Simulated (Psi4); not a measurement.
Approach curve of the dimer CH2O ··· CH2O2 (SMILES C=O and O=CO). Monomers: optimised at B3LYP-D3(BJ) (def2-TZVP), held rigid. Orientation: lowest of the rigid-body minima from ten starts at GFN2-xTB. Only R, the distance of the centres of mass, is varied, so the lowest point isn't the relaxed dimer.

Levels: HF/aug-cc-pVDZ, counterpoise-corrected (Psi4); SCS-MP2/aug-cc-pVDZ = DF-SCS-MP2/aug-cc-pVDZ, frozen core, counterpoise-corrected (Psi4); MP2/aug-cc-pVDZ = DF-MP2/aug-cc-pVDZ, frozen core, counterpoise-corrected (Psi4); SAPT0/jun-cc-pVDZ, frozen core (Psi4).

Interaction energies in kJ/mol:

```
R / Å  HF/aug-cc-pVDZ  SCS-MP2/aug-cc-pVDZ  MP2/aug-cc-pVDZ
-----  --------------  -------------------  ---------------
2.47            89.75                91.60            80.82
2.68            11.16                11.74             4.30
2.84           -14.91               -14.61           -20.17
3.07           -28.14               -27.80           -31.42
3.26           -29.23               -28.71           -31.27
3.45           -26.91               -26.20           -28.02
3.79           -20.62               -19.70           -20.70
4.08           -15.79               -14.78           -15.40
4.54           -10.35                -9.37            -9.67
5.26            -5.70                -4.93            -5.04
6.30            -2.80                -2.32            -2.35
7.61            -1.36                -1.09            -1.10
```

Task: Predict the corresponding SAPT0/jun-cc-pVDZ column.

Result: 2.47: 40.89; 2.68: -19.01; 2.84: -35.91; 3.07: -41.07; 3.26: -38.29; 3.45: -33.41; 3.79: -24.33; 4.08: -18.17; 4.54: -11.62; 5.26: -6.27; 6.30: -3.02; 7.61: -1.44 (kJ/mol).
